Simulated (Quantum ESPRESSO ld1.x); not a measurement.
Input (ld1.x (Quantum ESPRESSO 7.5)):

```
 &input
    atom='Np',
    iswitch=1,
    rel=2,
    dft='PZ',
    config='[Xe] 4f14 5d8',
    rel_dist='average',
    verbosity='high',
    lsmall=.true.,
    prefix='ld1',
    max_out_wfc=37,
    file_charge='ld1.rho',
 /
```

Command: `OMP_NUM_THREADS=1 ld1.x < ld1.in > ld1.out`

Output (excerpt):

```
     Program LD1 v.7.5 starts

     --------------------------- All-electron run ----------------------------

     dirac relativistic calculation

     atomic number is 93.00
     dft =PZ   lsd =0 sic =0 latt =0  beta=0.20 tr2=1.0E-14
     Exchange-correlation= PZ
                           (   1   1   0   0   0   0   0)
     mesh =2143 r(mesh) =  99.82319 a.u. xmin = -8.00 dx = 0.00800
     1 Ry =  13.60569312 eV, c = 137.03599908

     n l j   nl                  e(Ry)          e(Ha)          e(eV)
     Spin orbit split results
     1 0 0.5 1S 1( 2.00)   -8759.724533865   -4379.862266932-119182.1238497
     2 0 0.5 2S 1( 2.00)   -1662.413341185    -831.206670593 -22618.2857637
     2 1 0.5 2P 1( 2.00)   -1604.423223982    -802.211611991 -21829.2900249
     2 1 1.5 2P 1( 4.00)   -1307.613465895    -653.806732948 -17790.9875405
     3 0 0.5 3S 1( 2.00)    -439.022956990    -219.511478495  -5973.2116268
     3 1 0.5 3P 1( 2.00)    -412.697485653    -206.348742826  -5615.0353424
     3 1 1.5 3P 1( 4.00)    -344.086266989    -172.043133494  -4681.5321565
     4 0 0.5 4S 1( 2.00)    -130.066734055     -65.033367028  -1769.6480691
     4 1 0.5 4P 1( 2.00)    -118.182547665     -59.091273832  -1607.9554760
     4 1 1.5 4P 1( 4.00)    -100.105358175     -50.052679087  -1362.0027833
     3 2 1.5 3D 1( 4.00)    -302.603282855    -151.301641427  -4117.1274045
     3 2 2.5 3D 1( 6.00)    -288.762349318    -144.381174659  -3928.8119103
     5 0 0.5 5S 1( 2.00)     -46.563613256     -23.281806628   -633.5302327
     5 1 0.5 5P 1( 2.00)     -41.805721717     -20.902860858   -568.7958205
     5 1 1.5 5P 1( 4.00)     -37.139865930     -18.569932965   -505.3136185
     4 2 1.5 4D 1( 4.00)     -81.237473464     -40.618736732  -1105.2921340
     4 2 2.5 4D 1( 6.00)     -77.915783158     -38.957891579  -1060.0982351
     4 3 2.5 4F 1( 6.00)     -53.097820635     -26.548910317   -722.4326531
     4 3 3.5 4F 1( 8.00)     -52.217964447     -26.108982223   -710.4615998
     5 2 1.5 5D 1( 3.20)     -29.968941451     -14.984470725   -407.7482206
     5 2 2.5 5D 1( 4.80)     -29.201681496     -14.600840748   -397.3091171
     Averaged results
     1 0     1S 1( 2.00)   -8759.724533865   -4379.862266932-119182.1238497
     2 0     2S 1( 2.00)   -1662.413341185    -831.206670593 -22618.2857637
     2 1     2P 1( 6.00)   -1406.550051924    -703.275025962 -19137.0883686
     3 0     3S 1( 2.00)    -439.022956990    -219.511478495  -5973.2116268
     3 1     3P 1( 6.00)    -366.956673210    -183.478336605  -4992.6998851
     4 0     4S 1( 2.00)    -130.066734055     -65.033367028  -1769.6480691
     4 1     4P 1( 6.00)    -106.131088005     -53.065544002  -1443.9870142
     3 2     3D 1(10.00)    -294.298722733    -147.149361366  -4004.1381080
     5 0     5S 1( 2.00)     -46.563613256     -23.281806628   -633.5302327
     5 1     5P 1( 6.00)     -38.695151193     -19.347575596   -526.4743525
     4 2     4D 1(10.00)     -79.244459280     -39.622229640  -1078.1757947
     4 3     4F 1(14.00)     -52.595045670     -26.297522835   -715.5920512
     5 2     5D 1( 8.00)     -29.508585478     -14.754292739   -401.4847585

     final scf error:  3.4E-15 reached in  28 iterations

     Etot =  -57553.169673 Ry,  -28776.584836 Ha, -783050.764820 eV

     Ekin =   71081.323828 Ry,   35540.661914 Ha,  967110.678782 eV
     Encl = -147274.660698 Ry,  -73637.330349 Ha,-2003773.838246 eV
     Eh   =   19562.904309 Ry,    9781.452155 Ha,  266166.872624 eV
     Exc  =    -922.737112 Ry,    -461.368556 Ha,  -12554.477980 eV

     normalization and overlap integrals

     s(1S/1S) =  1.000000  <r> =   0.0134  <r2> =    0.0003  r(max) =   0.0079
     LC norm =  0.86914402 + SC norm =  0.13085598 =  1.00000000
     s(2S/2S) =  1.000000  <r> =   0.0556  <r2> =    0.0037  r(max) =   0.0476
     LC norm =  0.96910567 + SC norm =  0.03089433 =  1.00000000
     s(2P/2P) =  1.000000  <r> =   0.0449  <r2> =    0.0026  r(max) =   0.0346
     LC norm =  0.96898433 + SC norm =  0.03101567 =  1.00000000
     s(2P/2P) =  1.000000  <r> =   0.0553  <r2> =    0.0037  r(max) =   0.0429
     LC norm =  0.97390329 + SC norm =  0.02609671 =  1.00000000
     s(3S/3S) =  1.000000  <r> =   0.1448  <r2> =    0.0242  r(max) =   0.1347
     LC norm =  0.98938096 + SC norm =  0.01061904 =  1.00000000
     s(3P/3P) =  1.000000  <r> =   0.1359  <r2> =    0.0217  r(max) =   0.1254
     LC norm =  0.98942619 + SC norm =  0.01057381 =  1.00000000
     s(3P/3P) =  1.000000  <r> =   0.1546  <r2> =    0.0278  r(max) =   0.1425
     LC norm =  0.99087655 + SC norm =  0.00912345 =  1.00000000
     s(4S/4S) =  1.000000  <r> =   0.3141  <r2> =    0.1115  r(max) =   0.2998
     LC norm =  0.99611678 + SC norm =  0.00388322 =  1.00000000
     s(4P/4P) =  1.000000  <r> =   0.3121  <r2> =    0.1110  r(max) =   0.2951
     LC norm =  0.99621761 + SC norm =  0.00378239 =  1.00000000
     s(4P/4P) =  1.000000  <r> =   0.3488  <r2> =    0.1382  r(max) =   0.3300
     LC norm =  0.99677962 + SC norm =  0.00322038 =  1.00000000
     s(3D/3D) =  1.000000  <r> =   0.1332  <r2> =    0.0208  r(max) =   0.1103
     LC norm =  0.99097869 + SC norm =  0.00902131 =  1.00000000
     s(3D/3D) =  1.000000  <r> =   0.1386  <r2> =    0.0224  r(max) =   0.1148
     LC norm =  0.99133827 + SC norm =  0.00866173 =  1.00000000
     s(5S/5S) =  1.000000  <r> =   0.6410  <r2> =    0.4586  r(max) =   0.6159
     LC norm =  0.99867903 + SC norm =  0.00132097 =  1.00000000
     s(5P/5P) =  1.000000  <r> =   0.6620  <r2> =    0.4909  r(max) =   0.6309
     LC norm =  0.99876560 + SC norm =  0.00123440 =  1.00000000
     s(5P/5P) =  1.000000  <r> =   0.7307  <r2> =    0.5970  r(max) =   0.7001
     LC norm =  0.99894200 + SC norm =  0.00105800 =  1.00000000
     s(4D/4D) =  1.000000  <r> =   0.3447  <r2> =    0.1369  r(max) =   0.3171
     LC norm =  0.99698426 + SC norm =  0.00301574 =  1.00000000
     s(4D/4D) =  1.000000  <r> =   0.3555  <r2> =    0.1454  r(max) =   0.3274
     LC norm =  0.99711864 + SC norm =  0.00288136 =  1.00000000
     s(4F/4F) =  1.000000  <r> =   0.3424  <r2> =    0.1369  r(max) =   0.2768
     LC norm =  0.99745306 + SC norm =  0.00254694 =  1.00000000
     s(4F/4F) =  1.000000  <r> =   0.3477  <r2> =    0.1410  r(max) =   0.2812
     LC norm =  0.99750758 + SC norm =  0.00249242 =  1.00000000
     s(5D/5D) =  1.000000  <r> =   0.7883  <r2> =    0.6993  r(max) =   0.7404
     LC norm =  0.99909909 + SC norm =  0.00090091 =  1.00000000
     s(5D/5D) =  1.000000  <r> =   0.8084  <r2> =    0.7349  r(max) =   0.7644
     LC norm =  0.99913447 + SC norm =  0.00086553 =  1.00000000

     LC charge = 75.23398099 + SC charge =  0.76601901 = 76.00000000

     ------------------------ End of All-electron run ------------------------
```

Run on one thread of a shared host, so times are rough (Intel(R) Xeon(R) Processor @ 2.60GHz): 0.54 s of CPU time, 1.4 s wall, 28 iterations on 2143 mesh points.
